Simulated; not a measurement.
Reactions of FH7N2Si2, SMILES `N[SiH2][SiH](N)F`.

Gas-phase electronic energies from the program, PBE0-D4/def2-TZVP geometries. CCSD(T)/CBS is the MP2 limit (def2-TZVPP, def2-QZVPP) plus CCSD(T) − MP2 in def2-TZVPP, frozen cores. This one scheme is used for every species. Functionals use def2-TZVPP. B3LYP here is the variant with VWN-RPA as its local correlation; programs differ in this. Elements past krypton have def2 core potentials. For Br, Y outer-core shells are correlated without core-valence functions, which leaves a few kJ/mol of doubt a bond. Scalar relativity is left out up to krypton. One conformer a species, not always the lowest.

```
                                                                                      reaction  B3LYP-D4 (kJ/mol)  ωB97X-V (kJ/mol)
                                          `N[SiH2][SiH](N)F` + HCl → `N[SiH2][SiH](N)Cl` + H–F                 37                38
`N[SiH2][SiH](N)F` + `N[Si@H](F)S[Si@@H](N)O` → `N[Si@@H](F)S[Si@@H](N)F` + `N[SiH2][SiH](N)O`                 12                 8
                                                    `N[SiH2][SiH](N)F` → `N[SiH2]F` + `N[SiH]`                136               151
          `N[SiH2][SiH](N)F` + `C[O][Y]([CH3])[OH]` → `N[SiH2][SiH](N)O` + `C[O][Y]([CH3])[F]`                -13               -12
       `N[SiH2][SiH](N)F` + `C[SiH](Cl)S[SiH2]Cl` → `C[SiH](N)[SiH2]N` + `F[SiH](Cl)S[SiH2]Cl`                 26                26
                                        `N[SiH2][SiH](N)F` + CH₃SH → `CS[SiH](N)F` + `N[SiH3]`                -76               -77
    `N[SiH2][SiH](N)F` + `CN([SiH2]F)[SiH](O)O` → `N[SiH2][Si](N)(F)F` + `CN([SiH3])[SiH](O)O`                 -2                 0
                               `N[SiH2][SiH](N)F` + `BB(C)OC` → `B[SiH2][SiH](N)F` + `COB(C)N`                -82               -79
                         `N[SiH2][SiH](N)F` + `FCOC[SiH3]` → `N[SiH2][SiH](F)[SiH3]` + `NCOCF`                 92                91
                                          `N[SiH2][SiH](N)F` + HBr → `N[SiH2][SiH](F)Br` + NH₃                -34               -33
```

Give the CCSD(T)/CBS values in the same order. (An estimate is asked.)

Computed: 33, 9, 139, -9, 26, -81, -1, -81, 96, -37 kJ/mol.

Largest T1 diagnostic: 0.015, for `N[SiH]`.

Wall-clock times of runs on species here (2 to 15 atoms): PBE0-D4/def2-TZVPP single point (29 runs), 0.15 to 19 s each on 2 to 4 threads, plus one NVIDIA H100 GPU for 8 of the runs; wB97X-V/def2-TZVPP single point (29 runs), 0.4 to 20 s each on 2 to 4 threads, plus one NVIDIA H100 GPU for 8 of the runs; CCSD(T)/def2-TZVPP single point (29 runs), 0.25 s to 5.9 min each on 2 to 4 threads, plus one NVIDIA H100 GPU for 8 of the runs; PBE0-D4/def2-TZVP vibrational analysis (14 runs), 1.2 s to 4.3 min each on 2 to 4 threads, plus one NVIDIA H100 GPU for one of the runs. They ran on various AMD EPYC, Arm Neoverse and Intel Xeon processors (where recorded). Some hosts and some GPUs were shared, and the program was a development build.
